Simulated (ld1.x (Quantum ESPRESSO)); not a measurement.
Th: excitation energies, all-electron against TM

```json
{
  "Element": "thorium (Th)",
  "Generator": "ld1.x (Quantum ESPRESSO) 7.5",
  "Type": "norm-conserving Troullier–Martins (Kleinman–Bylander form)",
  "Functional": "revPBE",
  "Relativity": "scalar-relativistic",
  "Frozen core": "[Xe] 4f14 5d10 6s2",
  "Valence charge": "10",
  "Reference configuration": "5f0 6p6 6d3 7s1 7p0",
  "Partial waves": "6p (bound): rc 2.10 bohr; 6d (bound): rc 3.18 bohr; 5f (bound, empty): rc 1.24 bohr; 7s (bound): rc 2.18 bohr",
  "Local potential": "the s channel",
  "Core correction": "none"
}
```

Energies are relative to the spin-unpolarised reference configuration 5f0 6p6 6d3 7s1 7p0; without spin polarisation the order of configurations can differ from experiment. Not all tests gave a result: 2 of 7 tests not solved or not reliable. Left out of the table: 5f0 6p6 6d2 7s2 7p0 (solver errors, printed error -18.9 eV); 5f1 6p6 6d2 7s0 7p0 (solver errors, printed error +378 meV).

Q: Give the all-electron excitation energy and the error of the potential for: 5f0 6p6 6d2 7s1 7p0; 5f0 6p6 6d2 7s0 7p0; 5f0 6p6 6d3 7s0 7p0; 5f0 6p6 6d2 7s0 7p2; 5f0 6p6 6d2 7s0 7p1.

A:

```tsv
valence configuration	charge	ΔE all-electron (eV)	error AE − PS (meV)
5f0 6p6 6d2 7s1 7p0	+1	5.417	-124
5f0 6p6 6d2 7s0 7p0	+2	17.481	+11
5f0 6p6 6d3 7s0 7p0	+1	6.288	+9.3
5f0 6p6 6d2 7s0 7p2	0	5.236	-370
5f0 6p6 6d2 7s0 7p1	+1	9.409	-269
```

These tests converged, but a pseudo level misses the all-electron one widely, so the file describes the atom poorly there or has found another state: 5f0 6p6 6d2 7s0 7p0: empty 7s by 6.2 eV.

Note: ghost state, extra bound levels that the all-electron valence spectrum of the same l lacks: s at -3.9 eV. A true bound ghost makes a file unfit for plane-wave use.

Cost: the calculation behind this needed 2.8 s on one thread (processor not recorded).
